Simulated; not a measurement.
SiHMe2(SiMe3) (C₅H₁₆Si₂). The state is a singlet with charge 0. Geometry r2SCAN-D4/def2-SVP.

```xyz
23

Si   -1.118    0.926   -0.155
H    -2.528    0.492    0.140
C    -0.695    2.382    0.979
H    -1.379    3.231    0.809
H     0.332    2.738    0.796
H    -0.769    2.100    2.042
C    -1.035    1.481   -1.963
H    -1.316    0.664   -2.647
H    -0.015    1.806   -2.229
H    -1.717    2.327   -2.152
Si    0.348   -0.876    0.228
C    -0.070   -2.316   -0.924
C     2.123   -0.311   -0.111
C     0.220   -1.455    2.024
H     0.616   -3.164   -0.757
H     0.015   -2.022   -1.984
H    -1.098   -2.679   -0.759
H     2.247    0.030   -1.152
H     2.416    0.520    0.551
H     2.835   -1.137    0.056
H     0.473   -0.645    2.728
H    -0.799   -1.800    2.264
H     0.912   -2.293    2.216
```

(1) Estimate the orbital energies around the gap (eV) with HF/6-31G, PBE-D4/def2-SVP, PBE-D4/def2-TZVPD, PBE0-D4/def2-TZVPD, ωB97M-V/def2-TZVP.

## Answers

(1) 
```tsv
orbital	HF/6-31G	PBE-D4/def2-SVP	PBE-D4/def2-TZVPD	PBE0-D4/def2-TZVPD	ωB97M-V/def2-TZVP
HOMO−9	-14.76	-9.42	-9.52	-11.03	-13.46
HOMO−8	-14.62	-9.30	-9.41	-10.91	-13.32
HOMO−7	-14.55	-9.24	-9.35	-10.85	-13.25
HOMO−6	-14.48	-9.17	-9.27	-10.77	-13.16
HOMO−5	-14.30	-9.02	-9.13	-10.61	-12.99
HOMO−4	-11.99	-7.42	-7.51	-8.83	-11.11
HOMO−3	-11.86	-7.38	-7.45	-8.75	-11.03
HOMO−2	-11.38	-7.02	-7.10	-8.39	-10.63
HOMO−1	-11.33	-7.00	-7.08	-8.36	-10.60
HOMO	-9.54	-5.85	-5.92	-7.02	-9.06
LUMO	4.47	0.27	-0.55	0.10	2.04
LUMO+1	4.58	0.28	-0.37	0.33	2.22
LUMO+2	5.30	0.73	-0.21	0.45	2.42
LUMO+3	5.89	1.58	0.28	0.85	3.27
LUMO+4	6.61	1.74	0.48	1.14	3.66
LUMO+5	6.84	1.77	0.75	1.34	3.79
```

Cost: 5 timed runs behind this (inputs of 23 atoms) needed 0.7 to 20 s of wall time each (median 7.5 s), on 4 threads of Arm Neoverse V2. For example: PBE-D4/def2-SVP single point, 2.2 s; PBE-D4/def2-TZVPD single point, 7.5 s; PBE0-D4/def2-TZVPD single point, 12 s; wB97M-V/def2-TZVP single point, 20 s. Launch command: `dft run in.yaml --threads 4 --pin off --events-out ev --progress --plain --max-ram 8704MiB`. This isn't a like-for-like benchmark. The hosts were shared with other jobs. The program was a development build.
